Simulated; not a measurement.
The berkelium ion Bk2+ inside a hard spherical wall (all orbitals vanish at R), configuration held at [Rn] 5f9 and not refilled when levels cross. Calculated with a radial shooting solver on a logarithmic mesh with Libxc functionals: scalar-relativistic Kohn-Sham, PBEsol, spin-polarised, spherical densities, finite nucleus; open shells are filled with parallel spins first (spin-orbit coupling, left out, can overturn this in heavy ions); Fermi nuclear charge, rms radius 5.82 fm (estimated from 0.836 A^(1/3) + 0.57 fm). Eigenvalues in eV for spin up, with the zero of energy where the potential of the charges vanishes at infinity; a dash marks a level that is unbound or too diffuse for the functional's potential to be trusted. A positive occupied level is held by the wall or, in an anion where self-interaction has pushed it up, behind a barrier. The pressure on the wall is -dE/dV.

[
 {"R (bohr)": "free", "E (hartree)": "-32040.0242", "kinetic (hartree)": "38526.386", "e(5d)": "-136.45", "e(6s)": "-69.570", "e(6p)": "-38.678", "e(5f)": "-18.746", "e(7s, empty)": "-15.218", "e(6d, empty)": "-13.440", "pressure (GPa)": "0"},
 {"R (bohr)": "15", "E (hartree)": "-32040.0242", "kinetic (hartree)": "38526.386", "e(5d)": "-136.45", "e(6s)": "-69.570", "e(6p)": "-38.678", "e(5f)": "-18.746", "e(7s, empty)": "-15.218", "e(6d, empty)": "-13.440", "pressure (GPa)": "< 0.0001"},
 {"R (bohr)": "12", "E (hartree)": "-32040.0242", "kinetic (hartree)": "38526.386", "e(5d)": "-136.45", "e(6s)": "-69.570", "e(6p)": "-38.678", "e(5f)": "-18.746", "e(7s, empty)": "-15.218", "e(6d, empty)": "-13.440", "pressure (GPa)": "< 0.0001"},
 {"R (bohr)": "8", "E (hartree)": "-32040.0242", "kinetic (hartree)": "38526.386", "e(5d)": "-136.45", "e(6s)": "-69.568", "e(6p)": "-38.677", "e(5f)": "-18.744", "e(7s, empty)": "-15.191", "e(6d, empty)": "-13.428", "pressure (GPa)": "0.00121"},
 {"R (bohr)": "5", "E (hartree)": "-32040.0163", "kinetic (hartree)": "38526.459", "e(5d)": "-136.14", "e(6s)": "-69.321", "e(6p)": "-38.461", "e(5f)": "-18.469", "e(7s, empty)": "-13.174", "e(6d, empty)": "-12.577", "pressure (GPa)": "1.64"},
 {"R (bohr)": "4", "E (hartree)": "-32039.9460", "kinetic (hartree)": "38527.024", "e(5d)": "-134.77", "e(6s)": "-68.228", "e(6p)": "-37.419", "e(5f)": "-17.218", "e(7s, empty)": "-7.288", "e(6d, empty)": "-9.944", "pressure (GPa)": "27.0"},
 {"R (bohr)": "3", "E (hartree)": "-32039.1356", "kinetic (hartree)": "38532.185", "e(5d)": "-127.27", "e(6s)": "-62.315", "e(6p)": "-30.773", "e(5f)": "-10.264", "e(7s, empty)": "18.953", "e(6d, empty)": "2.379", "pressure (GPa)": "577"},
 {"R (bohr)": "2.5", "E (hartree)": "-32036.8356", "kinetic (hartree)": "38544.343", "e(5d)": "-115.33", "e(6s)": "-52.117", "e(6p)": "-17.797", "e(5f)": "1.262", "e(7s, empty)": "61.502", "e(6d, empty)": "23.126", "pressure (GPa)": "3120"},
 {"R (bohr)": "2", "E (hartree)": "-32027.6163", "kinetic (hartree)": "38586.084", "e(5d)": "-88.106", "e(6s)": "-22.665", "e(6p)": "21.470", "e(5f)": "29.833", "e(7s, empty)": "171.56", "e(6d, empty)": "79.910", "pressure (GPa)": "20600"}
]

Cost: 9 timed runs behind this took 0.22 to 0.31 s of wall time each (median 0.28 s), on one thread (processor not recorded).
